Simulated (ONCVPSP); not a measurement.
**Cf: ONCV pseudisation with PBE, scalar-relativistic reference atom.**

californium, optimised norm-conserving Vanderbilt (ONCV), made with ONCVPSP 4.0.1 (PBE, scalar-relativistic). Core [Xe] 4f14 5d10, reference 5f10 6s2 6p6 7s1.75 7p0.25. Waves: 6s+7s: rc 2.30 bohr, ncon 4, nbas 7, qcut 4.1 1/bohr, 3 projectors, debl 3.8 Ha; 6p+7p: rc 2.80 bohr, ncon 3, nbas 8, qcut 5.8 1/bohr, 2 projectors; d scattering state at 0.37 Ha: rc 2.75 bohr, ncon 3, nbas 6, qcut 3.9 1/bohr, 2 projectors, debl 2.4 Ha; 5f: rc 1.00 bohr, ncon 3, nbas 8, qcut 12.6 1/bohr, 2 projectors, debl 3.6 Ha. Local part: polynomial inside 0.75 bohr (lpopt 4, dvloc0 3 Ha). Core correction: Teter function, fcfact 5.5, rcfact 1.15.

In the d channel the program set the typed energies aside and used 0.050, 2.450 Ha.

All-electron outer shells of the reference configuration (PBE, scalar-relativistic, ld1.x):

| shell | level (eV) | outermost node (bohr) | outermost maximum (bohr) |
| --- | --- | --- | --- |
| 5d | -126.91 | 0.39 | 0.71 |
| 6s | -56.79 | 0.69 | 1.18 |
| 6p | -24.63 | 0.79 | 1.44 |
| 5f | -4.54 | 0.38 | 0.87 |
| 7s | -4.27 | 1.56 | 3.25 |
| 7p | -1.10 | 2.05 | 5.03 |

Task: Does the generator finish with these settings?

Result: Yes, a potential is produced and its reference levels are reproduced.

Task: Estimate the cutoffs (Ha) at which the residual kinetic energy of the hardest occupied pseudo-wave falls to 1 and 0.1 mHa per electron.

Result: 72 Ha and 112 Ha.

Task: What does a ghost test show?

Result: Ghosts flagged at negative energy: s at -206.1 eV, p at -196.9 eV, d at -2.63 eV (a further GHOST(-) flag falls on a real empty level of the atom); no localised positive-energy state flagged. A true bound ghost makes a file unfit for plane-wave use.

Task: Which valence shell sets the plane-wave cutoff?

Result: 5f: 72 Ha for 1 mHa per electron, against 7 Ha for 7s.

Its largest configuration-test error is -5.5 meV (5f10 6s2 6p6 7s0 7p2). 1 of 4 tests not solved or not reliable.

Run time: the ONCVPSP run behind this took 8.8 s on one thread (processor not recorded).
